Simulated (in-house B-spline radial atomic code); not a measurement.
## Cf V (Cf4+): [Kr] (4d3/2)4 (4d5/2)5 4f14 5s2 (5p1/2)2 (5p3/2)3 5d10 5f10 6s2 6p6 (with a hole in an inner shell)

Level of theory: Dirac-Kohn-Sham LDA VWN5, spherical fractional occupations, Fermi nucleus of rms radius 5.84348 fm; calculated with an all-electron radial atomic-structure program (B-spline basis).

Z_r = [3n² - l(l+1)]/(2<r>); Z_e = n√(-2ε); the last column is Slater's effective charge. Values are occupation-weighted means over j. An effective charge above Z reflects the relativistic contraction of the inner shells.

```
shell  electrons   ε (eV)  <r> (bohr)     Z_r    Z_e  Slater
   1s          2  -135100     0.01241  120.86  99.65   97.70
   2s          2   -25932     0.05119  117.21  87.32   93.85
   2p          6   -21600      0.0484  103.31  79.69   93.85
   3s          2  -6735.4      0.1337  101.00  66.75   86.75
   3p          6  -5527.8      0.1382   90.47  60.47   86.75
   3d         10  -4359.2      0.1278   82.19  53.70   76.85
   4s          2  -1830.6      0.2883   83.24  46.40   70.25
   4p          6  -1429.1      0.3105   74.08  40.99   70.25
   4d          9  -999.42       0.323   65.02  34.28   59.20
   4f         14  -587.47      0.3137   57.39  26.28   48.45
   5s          2  -459.35       0.584   64.21  29.05   41.55
   5p          5  -332.71      0.6484   56.29  24.73   41.55
   5d         10  -180.05      0.7572   45.56  18.19   28.85
   6s          2   -101.4       1.258   42.94  16.38   13.60
   6p          6   -68.08       1.522   34.83  13.42   13.60
   5f         10  -52.316       1.036   30.39   9.80   18.85
```

The least bound orbital is 5f7/2 at -51.43 eV, while the most diffuse is 6p3/2 (<r> = 1.594 bohr against 1.047 bohr): energy order and size order differ. The part-filled 4d shell lies below the filled 6p shell in orbital energy.

For the 1s electron the small component carries 14.8 % of the norm, the zero-frequency Breit interaction raises the level by 638.9 eV, self-energy by 454.8 eV, and vacuum polarisation lowers it by 125 eV.

The density falls to 0.001 bohr⁻³ at 3.196 bohr; Σ<r²> = 45.467 bohr² gives, by the non-relativistic formula and without the paramagnetism of open shells, a Langevin diamagnetic susceptibility of -36.01×10⁻⁶ cm³/mol.

Time and hardware: the calculation behind this took 2.1 s of wall time on one thread (processor not recorded).
